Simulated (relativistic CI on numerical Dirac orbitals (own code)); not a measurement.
# Rn2+: what numerical and physical settings do to a radial Dirac CI calculation

Reference input:

```
atom Rn  Z=86  charge=2  electrons=84
nucleus A=222  rms_radius_fm=5.6915
hamiltonian dirac-coulomb  breit=on  qed=on  c_scale=1
orbitals kli  potential=per-configuration
slater_scale 1
correlation none
mixing on
grid step=0.0125 r_max=86.5
scf mixing=0.4 start=green max_iterations=150 tolerance=2e-08 node_fill=0.05
configurations
  [Xe] 4f14 5d10 6s2 6p4
  [Xe] 4f14 5d10 6s2 6p3 6d
  [Xe] 4f14 5d10 6s 6p5
  [Xe] 4f14 5d10 6s2 6p2 6d2
  [Xe] 4f14 5d10 6s2 6p3 6f
end
```

Computed lowest total energy -23551.05550 Ha, first excitation 11857.6 cm⁻¹, 63 SCF steps. Runs with settings changed; * marks those that are bad on purpose:

| Changed | Outcome | Lowest level | ΔE (Ha) | First excitation (cm⁻¹) | SCF steps | Message |
| --- | --- | --- | --- | --- | --- | --- |
| SCF mixing 0.2 | converged | 6s²6p⁴ ³P2 | -3.53e-10 | 11857.6 | 78 |  |
| SCF tolerance 0.0001 | converged | 6s²6p⁴ ³P2 | 3.57e-06 | 11857.3 | 44 |  |
| start potential previous | converged | 6s²6p⁴ ³P2 | 1.32e-09 | 11857.6 | 53 |  |
| configuration list: no such shell * | refused |  |  |  | 0 | configuration [Xe] 4f14 5d10 6s2 6p3 2d: l must be smaller than n |
| node fill of the KLI weights 50 * | converged | 6s²6p⁴ ³P2 | 1.62 | 11251.0 | 67 |  |

With so few configurations and no correlation, terms lie too far apart (by 10 to 50 % near neutrality), their order can be wrong, and levels of other configurations are missing.
